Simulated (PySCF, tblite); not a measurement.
Isomers of C5H10FPSi, one GFN2-xTB conformer each. Single-point energies are computed at PBE0/pcSseg-1 (PySCF, gas phase, no added dispersion term), electronic only.

Question: Rank them by PBE0/pcSseg-1 energy, lowest first (kJ/mol).
A. `[CH2:1]=[CH:2][C@@H:3]1[CH2:4][Si@@H:5]([PH2:6])[C@@H:7]1[F:8]` with C1–C2–C3–C4 -130°, C4–Si5–P6–H -98° and 169°, C2–C3–C4–Si5 -101°, C3–C4–Si5–P6 -122°, C4–Si5–C7–F8 131°, C2–C3–C7–Si5 102°
B. `[CH2:1]=[CH:2][C@@H:3]1[CH2:4][Si@@H:5]([PH2:6])[C@H:7]1[F:8]` with C1–C2–C3–C4 -126°, C4–Si5–P6–H -127° and 140°, C2–C3–C4–Si5 -133°, C3–C4–Si5–P6 -97°, C4–Si5–C7–F8 -126°, C2–C3–C7–Si5 133°
C. `[CH3:1][C@@H:2]1[CH:3]=[C:4]([F:5])[Si@H:6]([PH2:7])[CH2:8]1` with C4–Si6–P7–H 75° and 168°, C1–C2–C3–C4 -102°, C3–C4–Si6–P7 103°, C4–Si6–C8–C2 19°, C1–C2–C8–Si6 95°
D. `[CH2:1]=[CH:2]/[CH:3]=[C:4](/[F:5])[Si@@H:6]([CH3:7])[PH2:8]` with C1–C2–C3–C4 178°, C3–C4–Si6–C7 -72°, C4–Si6–P8–H 143° and 50°

Answer: C (0.0), D (59.1), B (100.4), A (104.9).

As drawn, the highest has a four-membered ring, which the lowest lacks. Neighbours about 10 kJ/mol apart or less (C=C[C@@H]1C[Si@@H](P)[C@H]1F and C=C[C@@H]1C[Si@@H](P)[C@@H]1F) can change places with a better method, another conformer or zero-point energy. C=C[C@@H]1C[Si@@H](P)[C@H]1F and C=C[C@@H]1C[Si@@H](P)[C@@H]1F are stereoisomers, 4.5 kJ/mol apart in the conformers taken. GFN2-xTB itself gives, in the same order: 0.0, 96.6, 79.5, 83.0. Both levels put the same isomer lowest; measured from each level's own lowest isomer, the values differ by up to 37.5 kJ/mol (C=C/C=C(/F)[Si@@H](C)P: 96.6 against 59.1).

Which frontier levels, dipoles and rotational constants go with these structures?

```
                       SMILES  HOMO (eV, PBE0/pcSseg-1)  LUMO (eV)  dipole (D)       A, B, C (MHz)
    C[C@@H]1C=C(F)[Si@H](P)C1                     -7.15      -0.23        1.86   1582, 1207, 885.3
       C=C/C=C(/F)[Si@@H](C)P                     -6.68      -1.17        0.97   1378, 1023, 771.2
 C=C[C@@H]1C[Si@@H](P)[C@H]1F                     -7.32      -0.40        1.98  2751, 783.6, 701.6
C=C[C@@H]1C[Si@@H](P)[C@@H]1F                     -7.47      -0.22        1.64  3178, 745.7, 658.7
```

What happens when harmonic zero-point energies from GFN2-xTB frequencies are added?

| SMILES | ZPE (kJ/mol) | electronic (kJ/mol) | with ZPE (kJ/mol) |
| --- | --- | --- | --- |
| C[C@@H]1C=C(F)[Si@H](P)C1 | 349.1 | 0.0 | 0.0 |
| C=C/C=C(/F)[Si@@H](C)P | 337.1 | 59.1 | 47.1 |
| C=C[C@@H]1C[Si@@H](P)[C@H]1F | 344.7 | 100.4 | 96.0 |
| C=C[C@@H]1C[Si@@H](P)[C@@H]1F | 345.0 | 104.9 | 100.8 |

The zero-point energies span 12.0 kJ/mol. The order is unchanged.

Wall time of the runs with 18 atoms in the input: PBE0/pcSseg-1 NMR shielding in PySCF (4 runs), 39 to 49 s each. They ran on one thread of Arm Neoverse V1. Each time covers all that its run computed. The hosts were shared with other jobs.
